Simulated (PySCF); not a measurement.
B(F)2(NH2) (BF2H2N), SMILES FB(F)N. Heavy atoms are numbered as in [B:1]([F:2])([F:3])[NH2:4]. Hydrogens are named by the atom that carries them.

The structure is a stationary point at B3LYP-D3(BJ)/def2-SVP. The values are those of a single conformer.

Calculation: PySCF with CAM-B3LYP/def2-TZVPD.

Mulliken values depend strongly on the basis, most of all with diffuse functions as here. ESP charges are fitted to the potential on shells at 1.4 to 2.0 van der Waals radii. Atomic charges (e), one atom of each kind:

```
atom        IAO  meta-Löwdin  Mulliken  ESP fit
--------  -----  -----------  --------  -------
B1         0.76         0.66      0.35     0.95
F2        -0.35        -0.32     -0.30    -0.34
N4 (NH2)  -0.64        -0.52     -0.19    -1.17
H on N4    0.29         0.25      0.22     0.45
```
